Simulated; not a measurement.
Isolated molecules relaxed with PBE0-D4/def2-TZVP; ΔE leaves out vibrations. CBS: MP2 limit from def2 TZ/QZ plus the TZ coupled-cluster correction, frozen cores. DFT in def2-TZVPP. Each species was taken in one conformer, which may not be the lowest.

`C=CC[SiH](OC)OC` + `FC(F)Cl` → `CO[SiH](F)OC` + `C=CCC(F)Cl`  (formal exchange of groups at the Si–C bond)

CCSD(T)/CBS gives -193.1 kJ/mol.

**Question.** Another level gave -164.8 kJ/mol. Which?
A. CAM-B3LYP/def2-TZVPP
B. ωB97M-V/def2-TZVPP
C. LDA (SPW92)/def2-TZVPP
D. MP2/def2-TZVPP

**Answer.** C. LDA (SPW92) -164.8, ωB97M-V -180.8, MP2/def2-TZVPP -193.5, CAM-B3LYP -187.1 kJ/mol.

Largest T1 diagnostic among the species: 0.011.

From BLYP to BHLYP (50 % exact exchange), in def2-TZVPP and without D4, ΔE moves by −15.3 kJ/mol. Leaving LDA and LC-ωPBE aside and taking each functional with its dispersion term where it has one, the values, not all of them listed here, spread over 26.4 kJ/mol, from BHLYP-D4 to revPBE-D4. In def2-TZVPP, CCSD(T) changes the Hartree–Fock value by +11.5 kJ/mol (the triples alone add +3.2 kJ/mol) and MP2 changes it by +5.5 kJ/mol.

CCSD(T)/CBS has its own doubt, a few kJ/mol and more with outer-core shells, so smaller differences from it don't rank the levels.

Wall-clock times of runs on species here (5 to 20 atoms): PBE0-D4/def2-TZVPP single point (4 runs), 1.6 to 9.5 s each on 2 to 4 threads, plus one NVIDIA H100 GPU for 2 of the runs; PBE0-D4/def2-TZVP vibrational analysis (2 runs), 28 s to 4 min each on 2 to 4 threads. The processor was Arm Neoverse V2 (where recorded). Some hosts and some GPUs were shared with other jobs. The program was a development build.
